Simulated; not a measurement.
C3H14N4O4V, that is [V(NH3)4(mal)]+ with one electron more. Charge 0, multiplicity 4. Geometry PBE-D4/def2-SVP.

```xyz
26

V     0.2905    0.5004    0.3232
N    -1.4819   -0.4531    1.2537
H    -1.8592   -0.1435    2.1592
H    -1.2791   -1.4698    1.3309
H    -2.2552   -0.4059    0.5604
N     1.9826    1.1539   -0.9201
H     1.4678    1.3040   -1.8030
H     2.4494    0.2389   -1.0298
H     2.6978    1.8849   -0.8208
O    -0.6506    0.6072   -1.5428
C    -1.3384   -0.5103   -1.6540
O    -2.5635   -0.5965   -1.5023
C    -0.4823   -1.7841   -1.8544
C     0.1471   -2.1296   -0.4830
O    -0.3573   -3.0016    0.2357
O     1.1491   -1.3548   -0.1228
H     0.3192   -1.5823   -2.5919
H    -1.1311   -2.6152   -2.1805
N     1.4681    0.0654    2.1507
H     1.0101   -0.0622    3.0629
H     2.3655    0.5307    2.3393
H     1.6762   -0.8813    1.7671
N    -0.7340    2.4646    0.4147
H    -1.1926    2.2448   -0.4952
H    -0.2206    3.3483    0.3010
H    -1.4774    2.6472    1.1018
```

Single mean-field runs in def2-TZVP are fitted with def2-universal-jkfit.

Problem. Estimate the α-spin orbital energies around the gap (eV) with PBE-D4/def2-TZVP, PBE0-D4/def2-TZVP.

Solution. 
```tsv
orbital	PBE-D4/def2-TZVP	PBE0-D4/def2-TZVP
HOMO−5	-5.46	-7.05
HOMO−4	-5.04	-6.69
HOMO−3	-4.85	-6.42
HOMO−2	-2.89	-4.69
HOMO−1	-2.78	-4.69
HOMO	-2.58	-4.47
LUMO	-1.17	-0.41
LUMO+1	-0.60	0.50
LUMO+2	-0.50	0.67
LUMO+3	0.01	0.91
LUMO+4	0.07	1.43
LUMO+5	0.10	1.45
β HOMO	-4.83	-6.40
β LUMO	-1.12	-0.38
```

Wall time of the runs with 26 atoms in the input: PBE0-D4/def2-TZVP single point, 6 s; PBE-D4/def2-TZVP single point, 8 s. They ran on one NVIDIA H100 GPU, with 2 threads of AMD EPYC 7R13. Launch command: `dft run in.yaml --threads 2 --pin off --events-out ev --progress --plain --max-ram 32768MiB --backend cuda --devices 0, --max-vram 18GiB`. This isn't a like-for-like benchmark. The hosts and some GPUs were shared, and the program was a development build.
